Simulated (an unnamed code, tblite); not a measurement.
Cost and result up the ladder for `C#Cc1ccc(C#Cc2ccc(C#Cc3ccccc3)cc2)cc1` (38 atoms). Total charge 0; singlet. Geometry: r2SCAN-D4/def2-SVP.

```
atom    x (Å)    y (Å)    z (Å)
  C1   0.2497  -8.4261   5.9980
  C2   0.2212  -7.4341   5.2913
  C3   0.1879  -6.2736   4.4649
  C4  -0.2738  -5.0404   4.9747
  C5  -0.3060  -3.9088   4.1691
  C6   0.1216  -3.9693   2.8237
  C7   0.0880  -2.8101   1.9983
  C8   0.0566  -1.8117   1.2898
  C9   0.0209  -0.6523   0.4647
 C10   1.1337   0.2150   0.3908
 C11   1.0984   1.3464  -0.4151
 C12  -0.0513   1.6547  -1.1765
 C13  -0.0869   2.8136  -2.0022
 C14  -0.1149   3.8102  -2.7129
 C15  -0.1501   4.9714  -3.5393
 C16  -0.6133   6.2029  -3.0266
 C17  -0.6458   7.3355  -3.8392
 C18  -0.2191   7.2635  -5.1697
 C19   0.2423   6.0481  -5.6867
 C20   0.2790   4.9092  -4.8831
 C21  -1.1639   0.7868  -1.1023
 C22  -1.1289  -0.3446  -0.2966
 C23   0.5844  -5.2036   2.3150
 C24   0.6166  -6.3351   3.1209
 H25   0.2739  -9.3012   6.6207
 H26  -0.6064  -4.9855   6.0142
 H27  -0.6649  -2.9576   4.5700
 H28   2.0268  -0.0153   0.9770
 H29   1.9636   2.0121  -0.4670
 H30  -0.9454   6.2541  -1.9865
 H31  -1.0067   8.2839  -3.4305
 H32  -0.2450   8.1548  -5.8032
 H33   0.5773   5.9872  -6.7263
 H34   0.6387   3.9574  -5.2823
 H35  -2.0570   1.0174  -1.6884
 H36  -1.9943  -1.0101  -0.2445
 H37   0.9175  -5.2586   1.2756
 H38   0.9757  -7.2862   2.7201
```

The unnamed code on 2 threads of AMD EPYC 7R13 on a shared host and a share (18 GiB) of an NVIDIA H100 80GB HBM3; xTB runs through tblite on one thread. Times are rough, summed over both states, and most runs start from the orbitals of an earlier one. PBE0-D4/def2-TZVP serves as the yardstick here, not as an exact answer. The other state is a triplet.

The xTB rows come from tblite. Single mean-field runs in def2-TZVP are fitted with def2-universal-jkfit.

xTB has no spin-polarisation term.

```
                         level  functions  wall time
                      GFN2-xTB        110          -
                      GFN1-xTB        124          -
PBE-D4/def2-TZVP (with forces)        828       15 s
             PBE0-D4/def2-TZVP        828       16 s
```

Task: Estimate what each level gives for the vertical triplet (eV).

Result: 
| level | vertical triplet (eV) | difference from PBE0-D4/def2-TZVP (eV) |
| --- | --- | --- |
| GFN2-xTB | 3.14 | 0.14 |
| GFN1-xTB | 3.11 | 0.12 |
| PBE-D4/def2-TZVP (with forces) | 2.88 | -0.12 |
| PBE0-D4/def2-TZVP | 3.00 | 0.00 |
